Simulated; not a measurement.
Program: an electronic-structure code.

Input file:

```yaml
crystal:
  lattice:
    - [7.53, 0.0, 0.0]
    - [-3.765, 6.521171, 0.0]
    - [0.0, 0.0, 13.0]
  atoms:
    - { symbol: B, position: [0.0051964, 0.01452755, 0.04986381] }
    - { symbol: "N", position: [0.227379, 0.12572675, 0.05003125] }
    - { symbol: B, position: [0.00515357, 0.34806922, 0.05046301] }
    - { symbol: "N", position: [0.22737655, 0.45905972, 0.05028725] }
    - { symbol: B, position: [0.00499703, 0.68121631, 0.05028003] }
    - { symbol: "N", position: [0.22735453, 0.79237635, 0.0504912] }
    - { symbol: B, position: [0.33850922, 0.01465464, 0.05019791] }
    - { symbol: "N", position: [0.56069866, 0.12571208, 0.05020744] }
    - { symbol: B, position: [0.33875658, 0.34808988, 0.04983421] }
    - { symbol: "N", position: [0.56064892, 0.45894913, 0.04873276] }
    - { symbol: B, position: [0.33844749, 0.6812119, 0.05015781] }
    - { symbol: "N", position: [0.5606779, 0.79238211, 0.05018915] }
    - { symbol: B, position: [0.67171983, 0.01459308, 0.05017725] }
    - { symbol: "N", position: [0.89402214, 0.12568579, 0.05055536] }
    - { symbol: B, position: [0.67174613, 0.34811206, 0.04995736] }
    - { symbol: "N", position: [0.89403252, 0.45906117, 0.05023324] }
    - { symbol: B, position: [0.67171153, 0.68090018, 0.05017306] }
    - { symbol: "N", position: [0.89406207, 0.79244857, 0.04974324] }
    - { symbol: "N", position: [0.67438835, 0.7365194, 0.29647897] }
    - { symbol: H, position: [0.80320516, 0.86105187, 0.26825766] }
    - { symbol: H, position: [0.55513321, 0.7585218, 0.27734253] }
    - { symbol: H, position: [0.68621401, 0.74683486, 0.37480739] }
basis:
  ecutwfc: 420.0
kpoints:
  mp_grid: { grid: [2, 2, 1] }
hamiltonian:
  xc: pbe
  dispersion: d3bj
scf:
  occupations: { method: gaussian, width: 0.02 }
  lower_state_search: "off"
  max_iter: 52
neb:
  images: 7
  f_tol: 0.05
  initial_path: idpp
  max_iterations: 8
  spring: 10.0
  final_atoms:
    - { symbol: H, position: [0.73198847, 0.86115024, 0.22857326] }
    - { symbol: H, position: [0.51673489, 0.63860891, 0.23431275] }
    - { symbol: H, position: [1.01017448, 0.99935506, 0.20156152] }
    - { symbol: "N", position: [0.57675869, 0.78852518, 0.21155914] }
    - { symbol: "N", position: [0.90072885, 0.77908278, 0.0669806] }
    - { symbol: B, position: [0.6859259, 0.66661348, 0.06545951] }
    - { symbol: "N", position: [0.90161993, 0.44780808, 0.05284193] }
    - { symbol: B, position: [0.67987311, 0.33684617, 0.05160591] }
    - { symbol: "N", position: [0.90003379, 0.1157641, 0.06961966] }
    - { symbol: B, position: [0.68527168, 0.01383737, 0.06743492] }
    - { symbol: "N", position: [0.56970422, 0.78101201, 0.09467329] }
    - { symbol: B, position: [0.33707428, 0.66634345, 0.0724828] }
    - { symbol: "N", position: [0.56820385, 0.44805374, 0.05373121] }
    - { symbol: B, position: [0.3453965, 0.33375566, 0.06327008] }
    - { symbol: "N", position: [0.56820983, 0.11427055, 0.05377469] }
    - { symbol: B, position: [0.34556673, 0.00586779, 0.06312494] }
    - { symbol: "N", position: [0.23485327, 0.78116478, 0.06540613] }
    - { symbol: B, position: [0.01100556, 0.67005055, 0.05988895] }
    - { symbol: "N", position: [0.23493062, 0.44832337, 0.06770995] }
    - { symbol: B, position: [0.01065166, 0.33508583, 0.06171029] }
    - { symbol: "N", position: [0.23828755, 0.11635084, 0.07003989] }
    - { symbol: B, position: [0.01366271, 0.00330739, 0.10500786] }
  order_check: false
```

Command:

```bash
$ dft run input.yaml --threads 1 --pin off --max-ram 3072MiB --backend cpu --events-out ev --progress --plain --runs-dir out
```

Q: What does the program answer?

A: The program refused the input.

```
Error: 20 input errors — fix all and re-run
  1. invalid value for `neb.final_atoms`: atom 0 is H but atom 0 of crystal.atoms is B — the final endpoint must list the same atoms in the same order
  2. invalid value for `neb.final_atoms`: atom 1 is H but atom 1 of crystal.atoms is N — the final endpoint must list the same atoms in the same order
  3. invalid value for `neb.final_atoms`: atom 2 is H but atom 2 of crystal.atoms is B — the final endpoint must list the same atoms in the same order
  4. invalid value for `neb.final_atoms`: atom 4 is N but atom 4 of crystal.atoms is B — the final endpoint must list the same atoms in the same order
  5. invalid value for `neb.final_atoms`: atom 5 is B but atom 5 of crystal.atoms is N — the final endpoint must list the same atoms in the same order
  6. invalid value for `neb.final_atoms`: atom 6 is N but atom 6 of crystal.atoms is B — the final endpoint must list the same atoms in the same order
  7. invalid value for `neb.final_atoms`: atom 7 is B but atom 7 of crystal.atoms is N — the final endpoint must list the same atoms in the same order
[...]
 18. invalid value for `neb.final_atoms`: atom 19 is B but atom 19 of crystal.atoms is H — the final endpoint must list the same atoms in the same order
 19. invalid value for `neb.final_atoms`: atom 20 is N but atom 20 of crystal.atoms is H — the final endpoint must list the same atoms in the same order
 20. invalid value for `neb.final_atoms`: atom 21 is B but atom 21 of crystal.atoms is H — the final endpoint must list the same atoms in the same order
```

Timing: the PBE-D3(BJ) path search behind this (22 atoms in its input) lasted 0.01 s of wall time on one thread of Arm Neoverse V1. The host was shared, so the time is rough. The program was a development build.
